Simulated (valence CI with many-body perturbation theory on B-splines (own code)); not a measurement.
## Forbidden lines of No⁵¹⁺

Method: configuration interaction combined with many-body perturbation theory (CI+MBPT): five valence electrons over a frozen Dirac-Fock core [Kr] 4d10, a basis of 7 s, 7 p, 7 d, 7 f, 4 g, 2 h functions for each j, with the one-electron correlation potential Σ1, the two-electron term Σ2, the three-electron term Σ3, Breit, model QED; selected CI, second order for the rest, scaled by the run's own slope (own B-spline code, finite nucleus).

The last digits are not significant, and no measured levels were compared; by estimate large intervals hold to a few tenths of a per cent, small ones and those within an open d or f shell to about a per cent. Among the levels kept, up to 510 cm⁻¹ of a level comes from second order outside the variational space, and about a tenth of that is noise between levels of different J, which matters for small intervals. Only levels of the ground parity were solved; by the run's estimate the other parity begins above the list, which can be wrong where configurations are misplaced.

Lines 51 to 100 of 120 in falling wavelength, among levels below 64.109 eV, chosen from the decays that carry over 1 % of a level's rate. Wavelengths and rates use the calculated energies. Electric multipoles are in the length gauge, E1 and E2 with the static RPA response of the core. Weak lines are less certain than strong ones. Lines between different terms over intervals too small for the method are left out, as are lines whose strength nearly cancels. Branching is blank where the lifetime is uncertain.

Levels are named by their leading jj configuration (3d3/2^4 stands for four electrons in 3d with j = 3/2), which in mixed levels can hold well under half, so a name can repeat and another be missing. Letters in brackets count levels of one name in rising energy.

```tsv
λ vac (Å)	Upper	Lower	Type	A (s⁻¹)	Branch %
635.3	(4f5/2^3 4f7/2^2) J=11/2 [a]	(4f5/2^4 4f7/2) J=11/2 [a]	M1	6.27e+04	35.7
631.0	(4f5/2^3 4f7/2^2) J=13/2 [a]	(4f5/2^4 4f7/2) J=13/2	M1	9.24e+04	63.0
630.8	(4f5/2^3 4f7/2^2) J=9/2 [c]	(4f5/2^4 4f7/2) J=9/2 [b]	M1	1.66e+03	1.8
608.7	(4f5/2^3 4f7/2^2) J=13/2 [a]	(4f5/2^4 4f7/2) J=11/2 [a]	M1	5.13e+04	35.0
607.0	(4f5/2^3 4f7/2^2) J=5/2 [b]	(4f5/2^4 4f7/2) J=7/2 [b]	M1	2.94e+04	12.7
605.8	(4f5/2^3 4f7/2^2) J=11/2 [b]	(4f5/2^4 4f7/2) J=9/2 [b]	M1	8.84e+03	
602.9	(4f5/2^3 4f7/2^2) J=5/2 [c]	(4f5/2^4 4f7/2) J=5/2 [b]	M1	1.05e+04	13.3
595.2	(4f5/2^4 4f7/2) J=7/2 [a]	(4f5/2^5) J=5/2	M1	1.83e+05	100.0
594.8	(4f5/2^3 4f7/2^2) J=7/2 [b]	(4f5/2^4 4f7/2) J=7/2 [b]	M1	2.23e+04	17.4
586.8	(4f5/2^3 4f7/2^2) J=11/2 [a]	(4f5/2^4 4f7/2) J=9/2 [a]	M1	1.07e+05	61.0
580.1	(4f5/2^3 4f7/2^2) J=9/2 [b]	(4f5/2^4 4f7/2) J=7/2 [b]	M1	4.05e+04	29.0
578.5	(4f5/2^3 4f7/2^2) J=15/2 [a]	(4f5/2^4 4f7/2) J=15/2	M1	1.44e+05	88.7
553.9	(4f5/2^3 4f7/2^2) J=11/2 [c]	(4f5/2^4 4f7/2) J=9/2 [b]	M1	3.52e+04	
553.7	(4f5/2^4 4f7/2) J=5/2 [a]	(4f5/2^5) J=5/2	M1	1.58e+05	100.0
549.1	(4f5/2^3 4f7/2^2) J=9/2 [c]	(4f5/2^4 4f7/2) J=7/2 [b]	M1	5.75e+04	60.9
544.1	(4f5/2^4 4f7/2) J=7/2 [c]	(4f5/2^4 4f7/2) J=9/2 [a]	M1	9.25e+03	38.7
543.6	(4f5/2^3 4f7/2^2) J=3/2 [a]	(4f5/2^4 4f7/2) J=1/2	M1	1.43e+05	57.0
531.0	(4f5/2^4 4f7/2) J=3/2 [a]	(4f5/2^5) J=5/2	M1	9.63e+04	100.0
529.7	(4f5/2^3 4f7/2^2) J=1/2	(4f5/2^4 4f7/2) J=1/2	M1	3.91e+04	15.2
529.2	(4f5/2^3 4f7/2^2) J=5/2 [a]	(4f5/2^4 4f7/2) J=3/2 [a]	M1	1.03e+05	26.6
527.2	(4f5/2^3 4f7/2^2) J=17/2 [a]	(4f5/2^4 4f7/2) J=15/2	M1	1.20e+05	100.0
520.8	(4f5/2^3 4f7/2^2) J=15/2 [b]	(4f5/2^4 4f7/2) J=13/2	M1	7.94e+04	99.3
508.4	(4f5/2^3 4f7/2^2) J=5/2 [a]	(4f5/2^4 4f7/2) J=5/2 [a]	M1	1.58e+05	40.9
499.4	(4f5/2^3 4f7/2^2) J=7/2 [b]	(4f5/2^4 4f7/2) J=9/2 [a]	M1	9.46e+04	73.7
498.2	(4f5/2^3 4f7/2^2) J=9/2 [a]	(4f5/2^4 4f7/2) J=7/2 [a]	M1	3.18e+05	91.4
497.7	(4f5/2^3 4f7/2^2) J=3/2 [a]	(4f5/2^4 4f7/2) J=3/2 [a]	M1	8.41e+04	33.5
496.9	(4f5/2^3 4f7/2^2) J=9/2 [c]	(4f5/2^4 4f7/2) J=11/2 [a]	M1	2.11e+04	22.3
495.1	(4f5/2^3 4f7/2^2) J=11/2 [b]	(4f5/2^4 4f7/2) J=13/2	M1	8.44e+03	
491.6	(4f5/2^3 4f7/2^2) J=13/2 [b]	(4f5/2^4 4f7/2) J=13/2	M1	1.61e+04	18.7
489.5	(4f5/2^3 4f7/2^2) J=9/2 [d]	(4f5/2^4 4f7/2) J=7/2 [b]	M1	1.22e+04	8.0
488.9	(4f5/2^3 4f7/2^2) J=9/2 [b]	(4f5/2^4 4f7/2) J=9/2 [a]	M1	3.82e+04	27.3
487.1	(4f5/2^4 4f7/2) J=1/2	(4f5/2^5) J=5/2	E2	1.57e+01	6.4
486.0	(4f5/2^3 4f7/2^2) J=1/2	(4f5/2^4 4f7/2) J=3/2 [a]	M1	2.18e+05	84.8
482.3	(4f5/2^3 4f7/2^2) J=5/2 [c]	(4f5/2^4 4f7/2) J=7/2 [b]	M1	2.24e+04	28.3
481.3	(4f5/2^3 4f7/2^2) J=11/2 [b]	(4f5/2^4 4f7/2) J=11/2 [a]	M1	3.34e+04	
479.8	(4f5/2^3 4f7/2^2) J=13/2 [c]	(4f5/2^4 4f7/2) J=13/2	M1	3.25e+03	5.2
479.3	(4f5/2^3 4f7/2^2) J=3/2 [a]	(4f5/2^4 4f7/2) J=5/2 [a]	M1	2.04e+04	8.1
478.0	(4f5/2^3 4f7/2^2) J=13/2 [b]	(4f5/2^4 4f7/2) J=11/2 [a]	M1	1.00e+04	11.6
477.8	(4f5/2^3 4f7/2^2) J=5/2 [a]	(4f5/2^4 4f7/2) J=7/2 [a]	M1	1.23e+05	31.9
474.4	(4f5/2^3 4f7/2^2) J=7/2 [a]	(4f5/2^4 4f7/2) J=5/2 [a]	M1	1.87e+05	65.9
466.8	(4f5/2^3 4f7/2^2) J=13/2 [c]	(4f5/2^4 4f7/2) J=11/2 [a]	M1	4.26e+04	67.8
466.8	(4f5/2^3 4f7/2^2) J=9/2 [c]	(4f5/2^4 4f7/2) J=9/2 [a]	M1	7.31e+03	7.7
453.0	(4f5/2^3 4f7/2^2) J=11/2 [b]	(4f5/2^4 4f7/2) J=9/2 [a]	M1	8.13e+03	
448.7	(4f5/2^4 4f7/2) J=7/2 [c]	(4f5/2^4 4f7/2) J=5/2 [a]	M1	2.98e+02	1.2
448.0	(4f5/2^3 4f7/2^2) J=11/2 [c]	(4f5/2^4 4f7/2) J=11/2 [a]	M1	1.43e+04	
447.7	(4f5/2^3 4f7/2^2) J=7/2 [a]	(4f5/2^4 4f7/2) J=7/2 [a]	M1	6.46e+04	22.8
447.6	(4f5/2^3 4f7/2^2) J=9/2 [d]	(4f5/2^4 4f7/2) J=11/2 [a]	M1	6.86e+04	44.9
440.3	(4f5/2^3 4f7/2^2) J=17/2 [b]	(4f5/2^4 4f7/2) J=15/2	M1	1.09e+02	75.0
438.2	(4f5/2^3 4f7/2^2) J=5/2 [b]	(4f5/2^4 4f7/2) J=3/2 [a]	M1	5.58e+04	24.1
437.0	(4f5/2^3 4f7/2^2) J=13/2 [b]	(4f5/2^4 4f7/2) J=15/2	M1	5.92e+04	68.8
```

The calculation behind this took 7 min of wall time on one thread of Intel Xeon at 2.3 GHz. The host was shared with other jobs.
